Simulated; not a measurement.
Computed with an electronic-structure code on PBE0-D4/def2-TZVP structures; ΔE is electronic, products minus reactants. CCSD(T)/CBS is the MP2 limit (def2-TZVPP, def2-QZVPP) plus CCSD(T) − MP2 in def2-TZVPP, frozen cores. This one scheme is used for every species. DFT in def2-TZVPP. B3LYP here is the variant with VWN-RPA as its local correlation; programs differ in this. For Se outer-core shells are correlated without core-valence functions, which leaves a few kJ/mol of doubt a bond. Scalar relativity is left out up to krypton. One conformer a species, not always the lowest.

Reaction (substitution at a C–O bond): `N=C[O][AlH2]` + H₂Se → `N=C[SeH]` + `[OH][AlH2]`

`N=C[O][AlH2]`:

Z-matrix (Å, degrees):
```
C
O 1 1.340
N 1 1.258 2 128.6
H 1 1.091 2 112.1 3 178.7
Al 2 1.708 1 137.3 3 39.8
H 3 1.021 1 111.9 2 -0.8
H 5 1.578 2 118.5 1 5.2
H 5 1.572 2 114.8 1 -175.4
```

H₂Se:

Cartesian coordinates in Å:
```
Se -0.015 -0.552 -0.404
H 0.592 0.779 -0.508
H -0.577 -0.227 0.912
```

`N=C[SeH]`:

```xyz
6

N    -0.043    1.405   -0.235
C    -0.064    0.152   -0.136
Se    0.706   -0.683    1.390
H    -0.487    1.716   -1.097
H    -0.494   -0.548   -0.858
H     0.382   -2.042    0.937
```

`[OH][AlH2]`:

Cartesian coordinates in Å:
```
O -0.482 0.595 0.946
Al 0.251 -0.380 -0.232
H -0.921 1.420 0.748
H 0.225 0.071 -1.751
H 0.926 -1.706 0.290
```

Q: Is it downhill or uphill in electronic energy at CCSD(T)/CBS, and by how much? (An estimate is asked.)

A: The calculation gave: Nearly level: ΔE = +2.2 kJ/mol.

Q: What do these levels give: B3LYP-D4, CAM-B3LYP-D4, BHLYP, CCSD/def2-TZVPP, SCS-MP2/def2-QZVPP, MP2/CBS(def2)? (Best estimate.)

A: the program gave: B3LYP-D4 7.1, CAM-B3LYP-D4 13.3, BHLYP 13.8, CCSD/def2-TZVPP 6.8, SCS-MP2/def2-QZVPP -0.5, MP2/CBS(def2) -5.0 kJ/mol.

Largest T1 diagnostic among the species: 0.015.

From r2SCAN to r2SCAN0 (25 % exact exchange), in def2-TZVPP and without D4, ΔE moves by +3.3 kJ/mol. In def2-TZVPP, CCSD(T) changes the Hartree–Fock value by −18.8 kJ/mol (the triples alone add −2.1 kJ/mol) and MP2 changes it by −25.9 kJ/mol. At CCSD(T), def2-SVP lies +28.0 kJ/mol from the extrapolated value and def2-TZVPP +2.5 kJ/mol.

Wall-clock times of runs on species here (3 to 8 atoms): CCSD(T)/def2-SVP single point (4 runs), 0.51 to 2.3 s each; B3LYP-D4/def2-TZVPP single point (4 runs), 0.81 to 3.8 s each; CAM-B3LYP-D4/def2-TZVPP single point (4 runs), 0.98 to 3.3 s each; MP2/def2-QZVPP single point (2 runs), 9 to 16 s each; CCSD(T)/def2-TZVPP single point (4 runs), 1.4 to 52 s each; PBE0-D4/def2-TZVP vibrational analysis (4 runs), 4.5 to 99 s each. They ran on 2 threads of various AMD EPYC and Arm Neoverse processors (where recorded). Some hosts were shared with other jobs. The program was a development build.
